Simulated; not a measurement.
Values are calculated unless marked as measured or tabulated.
Problem. These are the eigenvalues of the occupied orbitals of an atom or ion with whole-number occupations (eV). Level of theory: non-relativistic Kohn-Sham, TPSS, spin-polarised, spherical densities, point nucleus; meta-GGA in the generalised Kohn-Sham scheme (a radial shooting solver on a logarithmic mesh with Libxc functionals).

orbital  eigenvalue
1s down   -127133.8
1s up     -127133.8
2s up     -22605.93
2s down   -22605.91
2p up     -21951.99
2p down   -21951.98
3s up     -5954.916
3s down   -5954.417
3p up     -5627.742
3p down   -5627.286
3d up     -5018.474
3d down   -5018.137
4s up     -1636.403
4s down   -1636.277
4p up     -1479.094
4p down   -1478.941
4d up     -1184.946
4d down   -1184.724
4f up     -773.2661
4f down   -772.8677
5s up     -411.0941
5s down   -409.6699
5p up     -345.6530
5p down   -344.1817
5d up     -228.6680
5d down   -227.1211
6s up     -101.6692
6s down   -100.9387
5f up      -86.2493
5f down    -84.7511
6p up      -81.7286
6p down    -81.1502

Which element is it, and in what charge state? The configuration may be excited. Open shells, if any, are filled with parallel spins first.

Solution. Z = 103, lawrencium, charge +5: Lr5+ in [Rn] 5f12. The list shows which subshells hold electrons but not how many an open one holds; the 1s level, -4672.1 hartree, gives Z - s = 96.7 by -(Z - s)^2/2, which with screening narrows Z to a few neighbours, and the depths of the outer levels then fix element, charge and occupations together.

Cost: the run behind this took 0.27 s on one thread (processor not recorded).
